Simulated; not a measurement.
Molecule: GaF2, net charge 1, singlet state. SMILES: [F][Ga+][F]
Geometry: optimised at B3LYP-D3(BJ)/def2-TZVP.

Quantity: vertical electron affinity (to the doublet state of charge +0; a negative value means that the extra electron is unbound and the number depends on the basis; each state is the SCF solution reached for its spin), in eV. Cores are frozen in the correlated levels unless marked. Open shells are spin-unrestricted. No spin-orbit coupling. Frozen are the shells of the preceding noble gas and the d and f shells that filled before the atom's block. Non-relativistic. 

```csv
level,program,vertical electron affinity (eV)
SVWN5/def2-TZVPD,unnamed code,8.51
PBE/def2-TZVPD,unnamed code,8.22
r2SCAN/def2-TZVPD,unnamed code,8.23
B3LYP/def2-TZVPD,unnamed code,…
PBE0/def2-TZVPD,unnamed code,8.20
BHLYP/def2-TZVPD,unnamed code,8.22
CAM-B3LYP/def2-TZVPD,unnamed code,8.40
wB97M-V/def2-TZVPD,unnamed code,8.10
wB97X-V/def2-TZVPD,unnamed code,8.05
wB97X/def2-TZVPD,unnamed code,…
CCSD/aug-cc-pVDZ,unnamed code,…
CCSD/aug-cc-pVTZ,unnamed code,…
```

### Question
Fill in the missing entries.

### Answer

- B3LYP/def2-TZVPD, vertical electron affinity (eV): 8.39
- wB97X/def2-TZVPD, vertical electron affinity (eV): 8.11
- CCSD/aug-cc-pVDZ, vertical electron affinity (eV): 7.75
- CCSD/aug-cc-pVTZ, vertical electron affinity (eV): 7.73
